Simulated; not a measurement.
Reactions of `[AlH2][N]=C[SeH]`.

Computed with an electronic-structure code on PBE0-D4/def2-TZVP structures; ΔE is electronic, products minus reactants. CCSD(T)/CBS is the MP2 limit (def2-TZVPP, def2-QZVPP) plus CCSD(T) − MP2 in def2-TZVPP, frozen cores. Double bonds are as drawn, so ΔE can hold a change between cis and trans. Functionals use def2-TZVPP. For Ge, Se, Ti outer-core shells are correlated without core-valence functions, which leaves a few kJ/mol of doubt a bond. Scalar relativity is left out up to krypton. One conformer a species, not always the lowest.

| reaction | CCSD(T)/CBS(def2) (kcal/mol) |
| --- | --- |
| `[AlH2]/[N]=C\[SeH]` + `N[SiH2][GeH3]` → `[AlH2][NH][SiH2][GeH3]` + `N=C[SeH]` | -3.2 |
| `[AlH2]/[N]=C\[SeH]` + `BC[SiH2]Cl` → `[AlH2][SiH2]Cl` + `BC/N=C/[SeH]` | 43.3 |
| `[AlH2]/[N]=C\[SeH]` + `C[SiH2]N` → `N[SiH2]C[SeH]` + `C=[N][AlH2]` | 8.0 |
| `[AlH2]/[N]=C\[SeH]` + `[F][Ti]([F])([SH])[Cl]` → `[F][Ti]([F])([Cl])[SeH]` + `[AlH2]/[N]=C\S` | ? |
| `[AlH2]/[N]=C\[SeH]` + `BCBCl` → `[AlH2][BH]Cl` + `BC/N=C/[SeH]` | ? |
| `[AlH2]/[N]=C\[SeH]` + `O[SiH2][SiH3]` → `O[SiH2][SiH2][SeH]` + `C=[N][AlH2]` | -18.3 |

Task: Fill in the missing values. (An estimate is asked.)

Result: Computed: `[AlH2]/[N]=C\[SeH]` + `[F][Ti]([F])([SH])[Cl]` → `[F][Ti]([F])([Cl])[SeH]` + `[AlH2]/[N]=C\S`: -2.1 kcal/mol; `[AlH2]/[N]=C\[SeH]` + `BCBCl` → `[AlH2][BH]Cl` + `BC/N=C/[SeH]`: +51.3 kcal/mol.

Largest T1 diagnostic: 0.025, for `[F][Ti]([F])([SH])[Cl]`, so its coupled-cluster energy is less sure.

Wall-clock times of runs on species here (6 to 12 atoms): PBE0-D4/def2-TZVPP single point (17 runs), 1.5 to 4.7 s each; PBE0-D4/def2-TZVP vibrational analysis (14 runs), 45 s to 3.2 min each. They ran on 2 to 4 threads of various AMD EPYC, Arm Neoverse and Intel Xeon processors (where recorded). Some hosts were shared with other jobs. The program was a development build.
